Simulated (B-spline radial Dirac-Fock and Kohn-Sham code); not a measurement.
Core-level shifts of americium with charge state

These are calculated numbers from a radial finite-basis atomic code; the model is ΔSCF Dirac-Fock with Breit, self-energy and vacuum polarisation, finite nucleus, configuration average. Each ion is free and in its tabulated ground configuration. No correlation.

Reference: Am²⁸⁺, [Kr] 4d10 4f14 5s2 5p5, with L3 19302.5 eV, M3 5483.7 eV, M4 4877.1 eV, M5 4671.6 eV, N5 1581.0 eV. Shifts from it, in eV (a dash: the subshell is empty, belongs to an open shell averaged over j, or its hole state is left out as unreliable):

| ion | configuration | L3 | M3 | M4 | M5 | N5 |
| --- | --- | --- | --- | --- | --- | --- |
| Am²⁹⁺ | [Kr] 4d10 4f14 5s2 5p4 | +47.9 | +45.3 | +45.9 | +45.8 | +42.5 |
| Am³⁰⁺ | [Kr] 4d10 4f14 5s2 5p3 | +96.5 | +91.2 | +92.4 | +92.2 | +85.5 |
| Am³¹⁺ | [Kr] 4d10 4f14 5s2 5p2 | +145.7 | +137.7 | +139.4 | +139.1 | +128.9 |
| Am³²⁺ | [Kr] 4d10 4f14 5s2 5p1 | +195.6 | +184.7 | +187.1 | +186.6 | +172.7 |
| Am³³⁺ | [Kr] 4d10 4f14 5s2 | +246.1 | +232.3 | +235.2 | +234.7 | +217.0 |
| Am³⁴⁺ | [Kr] 4d10 4f14 5s1 | +299.7 | +282.9 | +286.4 | +285.7 | +263.9 |
| Am³⁵⁺ | [Kr] 4d10 4f14 | +353.8 | +334.1 | +338.2 | +337.4 | +311.3 |
| Am³⁶⁺ | [Kr] 4d10 4f13 | +432.7 | +412.7 | +417.1 | +416.2 | +375.8 |
